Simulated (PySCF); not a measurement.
Identify the unknown among the candidates.

All candidates are C6H8Si.

| technique | computed result |
| --- | --- |
| 1H NMR | chemical shifts (computed TMS as zero) by class: 7.87 (2 H), 7.66 (1 H), 7.65 (2 H), 4.56 (3 H) ppm [GIAO PBE0/pcSseg-1] |
| Rotational structure | rotational constants A, B, C: 5.454, 1.500, 1.193 GHz [GFN2-xTB] |
| 13C NMR | chemical shifts (computed TMS as zero) by class: 141.5 (2 C), 135.2 (1 C), 135.0 (1 C), 133.3 (2 C) ppm [GIAO PBE0/pcSseg-1] |
| NMR, other nuclei | isotropic shieldings of nuclei other than C and H, by class: 418 (1 Si) ppm [GIAO PBE0/pcSseg-1] |
| Dipole | 0.66 D [PBE0/pcSseg-1] |

Electronic properties: PySCF, gas phase, density fitting. Levels stand in brackets. Isolated species at its GFN2-xTB geometry, gas phase. NMR classes are plain means over equivalent atoms (diastereotopic ones count apart unless rotation or inversion swaps them), as if these changed places fast.

**Question.** Which candidate is it?
A. `[SiH3][C@]12C=C[C@H]1C=C2`
B. `C=CC#CC(=C)[SiH3]`
C. `[SiH3]c1ccccc1`
D. `C=C=CCC#C[SiH3]`

**Answer.** C. It is `[SiH3]c1ccccc1`. Numbering: `[SiH3:1][c:2]1[cH:3][cH:4][cH:5][cH:6][cH:7]1`. Its formula, C6H8Si, gives 4 degrees of unsaturation: 1 ring and 3 π bonds in the structure found (Kekulé form). 6 carbons fall into 4 classes; from least to most shielded: aromatic CH carbon [C3/C7] (141.5 ppm, 2 C), aromatic CH carbon [C5] (135.2 ppm), substituted aromatic carbon [C2] (135.0 ppm), aromatic CH carbon [C4/C6] (133.3 ppm, 2 C). Hydrogen classes from least to most shielded: 2 H on the ortho carbons, C3/C7 (7.87 ppm), 1 H on the para carbon, C5 (7.66 ppm), 2 H on the meta carbons, C4/C6 (7.65 ppm), 3 H on an SiH3 silicon, Si1 (4.56 ppm). The other shieldings belong to: 418 ppm, SiH3 silicon [Si1]. The optimised geometry has point group Cs and is an asymmetric top.

The others, at the same levels:
- `C=C=CCC#C[SiH3]` fails: it has 6 carbon classes against 4; its computed 13C shifts are 221.5 (1 C), 116.6 (1 C), 92.6 (1 C), 80.3 (1 C), 79.7 (1 C), 25.4 (1 C) ppm, 1H shifts are 5.38 (1 H), 5.01 (2 H), 4.23 (3 H), 3.15 (2 H) ppm and rotational constant A is 7.302 GHz (against 5.454 GHz).
- `[SiH3][C@]12C=C[C@H]1C=C2` fails: its computed 13C shifts are 157.2 (2 C), 150.3 (2 C), 56.1 (1 C), 51.8 (1 C) ppm, 1H shifts are 7.02 (2 H), 6.90 (2 H), 4.07 (3 H), 3.97 (1 H) ppm and rotational constant A is 3.864 GHz (against 5.454 GHz).
- `C=CC#CC(=C)[SiH3]` fails: it has 6 carbon classes against 4; its computed 13C shifts are 148.1 (1 C), 135.3 (1 C), 131.8 (1 C), 125.3 (1 C), 103.7 (1 C), 100.8 (1 C) ppm, 1H shifts are 6.55 (1 H), 6.32 (1 H), 6.27 (1 H), 6.01 (1 H), 5.83 (1 H), 4.27 (3 H) ppm and rotational constant A is 5.076 GHz (against 5.454 GHz).

Each candidate is one conformer, not necessarily the lowest. The conformers computed, where there is a choice (atom-mapped SMILES and torsion angles):
- `[CH2:1]=[C:2]=[CH:3][CH2:4][C:5]#[C:6][SiH3:7]`: C2–C3–C4–C5 -121°

Timing: 7 timed runs behind this (inputs of 15 atoms) took 19 to 90 s of wall time each (median 42 s), on one thread of various Arm Neoverse and Intel Xeon processors (where recorded). Some hosts were shared with other jobs, which can slow a run.
